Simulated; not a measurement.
Excited configurations of Ac LXVI: one electron is placed in a higher orbital outside [Ar] 3d5. The ground configuration is [Ar] 3d6. All-electron calculation, Dirac Kohn-Sham, BLYP, spin-unpolarised, spherical densities, finite nucleus; open shells fill j = l - 1/2 first; Fermi nuclear charge, rms radius 5.6697 fm. Program: a radial shooting solver on a logarithmic mesh with Libxc functionals. Excitation = E - E(ground); binding = E(ion) - E, where the ion is the core of charge +66; n* = 66/sqrt(2 binding) in atomic units. These energies are relativistic, and a one-electron ion of charge +66 with no core already has n* below n in this formula (Dirac formula, point nucleus: 4p1/2 3.899, 4d3/2 3.963, 4f5/2 3.983, 5s1/2 4.894, 6f5/2 5.976, 7d3/2 6.954, 7f5/2 6.974). The quantum defect is therefore taken as that value minus n*, so that it holds no relativistic shift of the bare ion.

outer orbital  excitation (eV)  binding (eV)     n*  quantum defect  eigenvalue (eV)  <r> (bohr)
4p1/2                   2862.6        4571.3  3.601           0.298          -4531.0      0.2804
4d3/2                   3341.8        4092.2  3.806           0.157          -4052.2      0.2839
4f5/2                   3583.0        3851.0  3.923           0.060          -3805.2      0.2559
5s1/2                   4571.9        2862.0  4.551           0.344          -2841.4      0.4709
7d3/2                   6155.6        1278.4  6.809           0.145          -1270.3       1.007
7f5/2                   6192.9        1241.0  6.911           0.063          -1232.6      0.9925

Estimate the row for 6f5/2.

Answer. excitation (eV) 5737.0; binding (eV) 1697.0; n* 5.910; quantum defect 0.066; eigenvalue (eV) -1683.6; <r> (bohr) 0.7009. The Delta-SCF ionisation energy is 7434.0 eV (NIST Atomic Spectra Database: 7430 eV, theoretical). Self-interaction in the functional shifts the binding energies and quantum defects, so they are the method's values and not measured ones. Spin polarisation and multiplet splitting are left out, so open shells lie too high by an amount that depends on their filling.

Beside tabulated values, note that spin-unpolarised runs miss the spin-polarisation part of the exchange energy of open shells.

Time and hardware: 9 timed runs behind this took 0.06 to 0.4 s of wall time each (median 0.07 s), on one thread (processor not recorded).
